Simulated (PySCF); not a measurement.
Isomers C₆H₆FOP:

A. `InChI=1S/C6H6FOP/c1-5(7)9-6-2-3-8-4-6/h2-4H,1H3`
B. `InChI=1S/C6H6FOP/c1-8-5-3-2-4-9-6(5)7/h2-4H,1H3`
C. `COc1cccc(F)p1`

Spectrum 1. ¹³C{¹H} NMR (computed): δ 200.2 (C), 159.7 (C), 151.8 (CH), 135.8 (CH), 118.5 (CH), 55.1 (CH3).

Spectrum 2. ¹³C{¹H} NMR (computed): δ 240.9 (C), 152.4 (CH), 148.4 (CH), 126.6 (C), 122.2 (CH), 26.5 (CH3).

Spectrum 3. ¹³C{¹H} NMR (computed): δ 207.4 (C), 205.5 (C), 137.6 (CH), 123.8 (CH), 120.5 (CH), 59.6 (CH3).

How the numbers were obtained: GFN2-xTB structure, shieldings: GIAO PBE0/pcSseg-1, in PySCF 2.14.0 with density-fitted response routines (non-relativistic, no solvent model, one computed conformer, equivalent nuclei averaged).

Scale: ¹³C (σ = 186.93 ppm) vs TMS (reference shieldings calculated alike). Splittings of carbon signals by F and P are missing where no couplings were computed. Shifts are as computed. Against solution values, carbons near 30 ppm lie about +3 ppm off and those near 130 ppm about +5 ppm. Of 1211 compounds with measured shifts, 218 miss one by over three times the rms of a fit or turn the order of signals round; such compounds aren't used in these exercises.

Q: Which spectrum belongs to which compound?

A: 1–B, 2–A, 3–C.

- Spectrum 1 (B): 6 ¹³C signals; δC 200.2 is an aromatic carbon bearing fluorine; δC 159.7 is an aromatic carbon bearing oxygen.
- Spectrum 2 (A): 6 ¹³C signals; δC 26.5 is a methyl carbon; δC 240.9 is a carbon double-bonded to a heavier main-group atom.
- Spectrum 3 (C): 6 ¹³C signals; δC 207.4 is an aromatic carbon bearing fluorine; δC 205.5 is an aromatic carbon bearing oxygen.

Time and hardware: 3 timed runs behind this (PBE0/pcSseg-1 NMR shielding; inputs of 15 atoms) needed 26 to 89 s of wall time each, on one thread of Arm Neoverse V1 or Intel Xeon Platinum 8488C (where recorded). Some hosts were shared, so the times are rough.
